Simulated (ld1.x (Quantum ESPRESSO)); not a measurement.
# PBE PAW dataset for Cu (Z = 29), scalar-relativistic all-electron reference.

The input file (ld1.x (Quantum ESPRESSO) 7.5):

```
&input
   title='Cu', zed=29., rel=1, dft='PBE', iswitch=3,
   config='[Ar] 3d10 4s1 4p0',
   nld=3, rlderiv=3.75, eminld=-2.0, emaxld=5.0, deld=0.02
 /
 &inputp
   pseudotype=3, lpaw=.true., tm=.true., lloc=-2, rcloc=1.40,
   nlcc=.false.,
   which_augfun='PSQ', rmatch_augfun_nc=.true.,
   file_pseudopw='Cu.UPF', file_wfcaegen='ae.wfc', file_wfcncgen='nc.wfc', file_beta='beta', file_chi='chi', file_wfcusgen='us.wfc'
 /
6
4S  1  0   1.00   0.00  2.15  2.55  0.0
4S  1  0   0.00   0.05  2.15  2.55  0.0
4P  2  1   0.00   0.00  2.60  3.45  0.0
4P  2  1   0.00   0.35  2.60  3.45  0.0
3D  3  2  10.00   0.00  1.15  1.45  0.0
3D  3  2   0.00   0.65  1.15  1.45  0.0
 &test
   configts(1)='3d10 4s1 4p0'
 /
```

Command:

```bash
ld1.x < Cu.in > Cu.out
```

The program printed (shortened: banner, matrices, multipoles, cross overlaps and the repeated all-electron block are left out):

```
Program LD1 v.7.5
     --------------------------- All-electron run ----------------------------

     Cu
     scalar relativistic calculation

     atomic number is 29.00
     dft =PBE   lsd =0 sic =0 latt =0  beta=0.20 tr2=1.0E-14
     Exchange-correlation= PBE
                           (   1   4   3   4   0   0   0)
     mesh =1199 r(mesh) = 100.25372 a.u. xmin = -7.00 dx = 0.01250
     1 Ry =  13.60569312 eV, c = 137.03599908

     n l     nl                  e(Ry)          e(Ha)          e(eV)
     1 0     1S 1( 2.00)      -650.5489      -325.2745     -8851.1694
     2 0     2S 1( 2.00)       -78.0904       -39.0452     -1062.4738
     2 1     2P 1( 6.00)       -67.3965       -33.6983      -916.9763
     3 0     3S 1( 2.00)        -8.4305        -4.2153      -114.7030
     3 1     3P 1( 6.00)        -5.3024        -2.6512       -72.1430
     3 2     3D 1(10.00)        -0.3703        -0.1851        -5.0378
     4 0     4S 1( 1.00)        -0.3388        -0.1694        -4.6093
     4 1     4P 1( 0.00)        -0.0512        -0.0256        -0.6967

     final scf error:  5.3E-15 reached in  32 iterations

     Etot =   -3309.701531 Ry,   -1654.850765 Ha,  -45030.783357 eV

     Ekin =    3358.932341 Ry,    1679.466170 Ha,   45700.602648 eV
     Encl =   -7969.314771 Ry,   -3984.657386 Ha, -108428.051175 eV
     Eh   =    1435.751702 Ry,     717.875851 Ha,   19534.397054 eV
     Exc  =    -135.070802 Ry,     -67.535401 Ha,   -1837.731883 eV

     normalization and overlap integrals

     s(1S/1S) =  1.000000  <r> =   0.0521  <r2> =    0.0037  r(max) =   0.0341
     s(2S/2S) =  1.000000  <r> =   0.2352  <r2> =    0.0653  r(max) =   0.1960
     s(2P/2P) =  1.000000  <r> =   0.2064  <r2> =    0.0523  r(max) =   0.1585
     s(3S/3S) =  1.000000  <r> =   0.7119  <r2> =    0.5863  r(max) =   0.6112
     s(3P/3P) =  1.000000  <r> =   0.7494  <r2> =    0.6650  r(max) =   0.6189
     s(3D/3D) =  1.000000  <r> =   1.0474  <r2> =    1.5756  r(max) =   0.6036
     s(4S/4S) =  1.000000  <r> =   2.9362  <r2> =   10.2155  r(max) =   2.2710
     s(4P/4P) =  1.000000  <r> =   5.1791  <r2> =   33.4210  r(max) =   3.6517

     ------------------------ End of All-electron run ------------------------

     --------------------- Generating PAW atomic setup --------------------

      Generating local potential from pseudized AE potential:
      Matching radius rcloc =   1.4000
      Enforcing V''(0)=0 (lloc=-2)

      Local pseudo, rcloc= 1.395 Estimated cut-off energy=    16.60 Ry

      Computing core charge for PAW:

       r > 0.36 : true rho core
       r < 0.36 : rho core = a sin(br)/r    a=  46.85  b=   6.61

      Integrated core pseudo-charge :  10.71
      Wfc-us  4S rcutus= 2.541  Estimated cut-off energy=     7.07 Ry
      Wfc-us  4S rcutus= 2.541  Estimated cut-off energy=     7.88 Ry
      Wfc-us  4P rcutus= 3.430  Estimated cut-off energy=     6.32 Ry
      Wfc-us  4P rcutus= 3.430  Estimated cut-off energy=     7.33 Ry
      Wfc-us  3D rcutus= 1.466  Estimated cut-off energy=    53.99 Ry
      Wfc-us  3D rcutus= 1.466  Estimated cut-off energy=    74.99 Ry

     Required augmentation: PSQ   radius:    3.450000

     Q pseudized with Bessel functions
     Expected ecutrho=     312.6410 due to l1=  2   l2=  2

     Estimated PAW energy = -212.944499 Ryd

     ------------------- End of pseudopotential generation -------------------

     Computing logarithmic derivative in   3.76773
     Computing logarithmic derivative in   3.76773
     Computing the partial wave expansion
     R is outside the sphere for l=    0 j= 0.00
     R is outside the sphere for l=    0 j= 0.00
     R is outside the sphere for l=    1 j= 0.00
     R is outside the sphere for l=    1 j= 0.00
     R is outside the sphere for l=    2 j= 0.00
     R is outside the sphere for l=    2 j= 0.00

     ---------------------- Testing the pseudopotential ----------------------

     Cu
     scalar relativistic calculation

     atomic number is 29.00   valence charge is 11.00
     dft = SLA  PW   PBX  PBC   lsd =0 sic =0 latt =0  beta=0.20 tr2=1.0E-14
     mesh =1199 r(mesh) = 100.25372 xmin = -7.00 dx = 0.01250

     n l     nl             e AE (Ry)        e PS (Ry)    De AE-PS (Ry)
     3 2     3D   1(10.00)       -0.37027       -0.37033        0.00006
     1 0     4S   1( 1.00)       -0.33878       -0.33881        0.00003
     2 1     4P   1( 0.00)       -0.05121       -0.05125        0.00004

     eps = 6.0E-15  iter =  6

     Etot =   -3309.701531 Ry,   -1654.850765 Ha,  -45030.783357 eV
     Etotps =  -212.944523 Ry,    -106.472262 Ha,   -2897.257838 eV

     Ekin =     187.494590 Ry,      93.747295 Ha,    2550.993853 eV
     Encl =    -365.861152 Ry,    -182.930576 Ha,   -4977.794563 eV
     Ehrt =     100.492767 Ry,      50.246383 Ha,    1367.273743 eV
     Ecxc =    -135.070728 Ry,     -67.535364 Ha,   -1837.730871 eV

     ---------------------- End of pseudopotential test ----------------------
```

Generation and configuration tests took about 2 s on one core of a shared server CPU.
